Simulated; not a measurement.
Reaction (formal exchange of groups at the Si–C bond): `O[SiH2]/C=C\[SiH2]O` + `[CH3][GaH2]` → `O[SiH2][CH2][GaH2]` + `C=C[SiH2]O`

Program: an electronic-structure code. Geometries: PBE0-D4/def2-TZVP. ΔE: electronic, gas phase. CCSD(T)/CBS is the MP2 limit (def2-TZVPP, def2-QZVPP) plus CCSD(T) − MP2 in def2-TZVPP, frozen cores. DFT in def2-TZVPP. B3LYP here is the variant with VWN-RPA as its local correlation; programs differ in this. For Ga outer-core shells are correlated without core-valence functions, which leaves a few kJ/mol of doubt a bond. Scalar relativity is left out up to krypton. Each species was taken in one conformer, which may not be the lowest. Close contacts that the SMILES don't draw, and that count in the energies: Ga···O 2.24 Å in `O[SiH2][CH2][GaH2]`.

`O[SiH2]/C=C\[SiH2]O`:

```xyz
14

O     0.415   -1.866    0.753
Si   -1.114   -1.205    0.687
C    -1.283    0.103   -0.629
C    -0.390    1.035   -0.985
Si    1.299    1.395   -0.266
O     1.607    0.607    1.134
H     0.657   -2.466    0.045
H    -2.096   -2.279    0.372
H    -1.356   -0.678    2.049
H    -2.229    0.077   -1.176
H    -0.670    1.702   -1.807
H     1.371    2.847    0.031
H     2.298    1.080   -1.329
H     1.492   -0.354    1.121
```

`[CH3][GaH2]`:

```xyz
7

C     0.501    0.320    0.682
Ga   -0.611   -0.356   -0.791
H     1.547    0.068    0.480
H     0.434    1.403    0.791
H     0.237   -0.155    1.629
H    -0.997   -1.881   -0.853
H    -1.110    0.600   -1.937
```

`O[SiH2][CH2][GaH2]`:

```xyz
11

O     0.452    1.186    0.634
Si   -0.572    0.888   -0.689
C    -0.583   -0.938   -0.555
Ga    0.787   -1.012    0.932
H     0.885    2.022    0.808
H    -1.853    1.604   -0.453
H     0.073    1.456   -1.904
H    -1.545   -1.351   -0.252
H    -0.236   -1.441   -1.459
H     2.299   -1.178    0.532
H     0.293   -1.238    2.405
```

`C=C[SiH2]O`:

```xyz
10

C    -0.871    0.538   -1.282
C    -0.450    0.871   -0.064
Si    0.455   -0.312    1.047
O     0.805   -1.721    0.265
H    -0.713   -0.459   -1.683
H    -1.396    1.237   -1.927
H    -0.642    1.883    0.290
H     1.696    0.352    1.540
H    -0.381   -0.694    2.211
H     1.496   -1.696   -0.397
```

Q: Is it downhill or uphill in electronic energy at CCSD(T)/CBS, and by how much? (Best estimate.)

A: The calculation gave: Downhill: ΔE = -33.9 kJ/mol.

Q: What do these levels give: PBE0-D4, ωB97X-V, ωB97M-V, PBE0, B3LYP, HF/def2-TZVPP, MP2/def2-TZVPP, CCSD/def2-TZVPP, HF/def2-QZVPP, MP2/def2-QZVPP, SCS-MP2/def2-QZVPP, MP2/CBS(def2)? (Estimate.)

A: the program gave: PBE0-D4 -29.1, ωB97X-V -31.3, ωB97M-V -33.0, PBE0 -30.9, B3LYP -24.5, HF/def2-TZVPP -33.8, MP2/def2-TZVPP -36.0, CCSD/def2-TZVPP -35.7, HF/def2-QZVPP -33.2, MP2/def2-QZVPP -35.2, SCS-MP2/def2-QZVPP -33.8, MP2/CBS(def2) -35.0 kJ/mol.

Largest T1 diagnostic among the species: 0.012.

From PBE to PBE0 (25 % exact exchange), in def2-TZVPP and without D4, ΔE moves by −5.5 kJ/mol.

Wall-clock times of runs on species here (7 to 14 atoms): PBE0-D4/def2-TZVPP single point (4 runs), 1.6 to 51 s each on 2 threads, plus one NVIDIA H100 GPU for one of the runs; B97M-V/def2-TZVPP single point (3 runs), 6.5 to 19 s each on 2 threads; MP2/def2-QZVPP single point (4 runs), 4.2 to 40 s each on 2 threads, plus one NVIDIA H100 GPU for 2 of the runs; CCSD(T)/def2-TZVPP single point (4 runs), 3.8 s to 2.8 min each on 2 threads, plus one NVIDIA H100 GPU for 2 of the runs; PBE0-D4/def2-TZVP relaxation (4 runs), 9.5 to 77 s each on 2 threads, plus one NVIDIA H100 GPU for 2 of the runs; PBE0-D4/def2-TZVP vibrational analysis (3 runs), 51 s to 4 min each on 2 threads, plus one NVIDIA H100 GPU for one of the runs. The processor was AMD EPYC 7R13 (where recorded). Some hosts and some GPUs were shared with other jobs. The program was a development build.
